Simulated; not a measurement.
nido-B6H10 (Et for H, site d on B) (C2H14B6). Total charge 0; singlet. Geometry r2SCAN-D4/def2-SVP; atoms count from 1.

Cartesian coordinates in Å:
```
B 1.557 0.147 -0.922
B 1.306 0.149 0.793
B -0.318 -1.835 -0.417
B 0.075 -1.104 1.181
B -0.117 -0.082 -0.246
B 0.611 -1.013 -1.628
C -1.299 0.986 -0.420
C -1.254 2.143 0.579
H 2.065 1.141 -1.366
H 1.626 0.995 1.581
H -1.276 -2.536 -0.581
H -0.615 -1.135 2.160
H -2.270 0.465 -0.346
H -1.264 1.387 -1.449
H -2.083 2.854 0.427
H -1.316 1.780 1.619
H -0.313 2.711 0.492
H 0.206 -1.135 -2.752
H 2.325 -0.348 0.064
H 1.324 -1.011 1.558
H 0.240 -2.330 0.754
H 0.787 -2.228 -1.081
```

Another isomer (singlet) lies 0.05 eV lower at PBE0-D4/def2-TZVP; other spin states weren't run for this one.

(1) Estimate the Mulliken populations from the PBE0/def2-TZVP orbitals of the program.

(2) And the Mayer bond orders between heavy atoms (over 0.3)?

Answers

(1) 
| atom | charge (e) |
| --- | --- |
| B1 | -0.19 |
| B2 | -0.19 |
| B3 | -0.20 |
| B4 | -0.27 |
| B5 | 0.07 |
| B6 | -0.18 |
| C7 | -0.27 |
| C8 | -0.37 |
| H9 | 0.03 |
| H10 | 0.05 |
| H11 | 0.04 |
| H12 | 0.04 |
| H13 | 0.11 |
| H14 | 0.12 |
| H15 | 0.13 |
| H16 | 0.12 |
| H17 | 0.13 |
| H18 | 0.03 |
| H19 | 0.19 |
| H20 | 0.22 |
| H21 | 0.22 |
| H22 | 0.18 |
Mulliken values depend strongly on the basis.

(2) B1–B2 0.69 (1.73 Å); B1–B5 0.42 (1.82 Å); B1–B6 1.01 (1.65 Å); B2–B4 0.57 (1.80 Å); B2–B5 0.49 (1.78 Å); B3–B4 0.56 (1.80 Å); B3–B5 0.47 (1.77 Å); B3–B6 0.68 (1.73 Å); B4–B5 0.49 (1.77 Å); B5–B6 0.41 (1.82 Å); B5–C7 0.99 (1.60 Å); C7–C8 0.99 (1.53 Å).
